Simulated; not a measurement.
Reactions of CH5BrSi (`C[SiH2]Br`).

Isolated molecules relaxed with PBE0-D4/def2-TZVP; ΔE leaves out vibrations. CCSD(T)/CBS adds triple-zeta CCSD(T) − MP2 to the extrapolated MP2 energy (def2 sets, frozen cores). This one scheme is used for every species. Functionals use def2-TZVPP. For Br, Mg outer-core shells are correlated without core-valence functions, which leaves a few kJ/mol of doubt a bond. Scalar relativity is left out up to krypton. Each species was taken in one conformer, which may not be the lowest.

| reaction | PBE0-D4 (kJ/mol) | B2PLYP (kJ/mol) |
| --- | --- | --- |
| `C[SiH2]Br` + `[OH][Mg][SH]` → `C[S][Mg][OH]` + `[SiH3]Br` | 83 | 81 |
| `C[SiH2]Br` + H₂O → `C[SiH2]O` + HBr | 16 | 4 |
| `C[SiH2]Br` + HCl → `Cl[SiH2]Br` + CH₄ | -93 | -97 |
| `C[SiH2]Br` + PH₃ → `C[SiH2]P` + HBr | 73 | 82 |
| `C[SiH2]Br` + `OCO` → `C[SiH2]OCO` + HBr | 17 | 7 |
| `C[SiH2]Br` + HBr → `Br[SiH2]Br` + CH₄ | -91 | -91 |
| `C[SiH2]Br` + `CCSS` → `C[SiH2]CSS` + `CBr` | 124 | 124 |
| `C[SiH2]Br` + `CC(C)B(O)O` → `COB(O)C(C)C` + `[SiH3]Br` | 108 | 105 |
| `C[SiH2]Br` + `BO` → `BO[SiH2]Br` + CH₄ | -79 | -91 |
| `C[SiH2]Br` + CH₃OH → `CO[SiH2]C` + HBr | 14 | 4 |

(1) Give the CCSD(T)/CBS values in the same order. (Estimate.)

Largest T1 diagnostic: 0.014, for `BO`.

Answers

(1) Computed: 83, 13, -94, 80, 11, -92, 126, 109, -89, 8 kJ/mol.

Wall-clock times of runs on species here (2 to 18 atoms): PBE0-D4/def2-TZVPP single point (24 runs), 0.2 to 6 s each on 2 to 4 threads, plus one NVIDIA H100 GPU for 2 of the runs; PBE0-D4/def2-TZVP vibrational analysis (19 runs), 0.8 s to 3.1 min each on 2 to 4 threads. They ran on various AMD EPYC and Arm Neoverse processors (where recorded). Some hosts and some GPUs were shared with other jobs. The program was a development build.
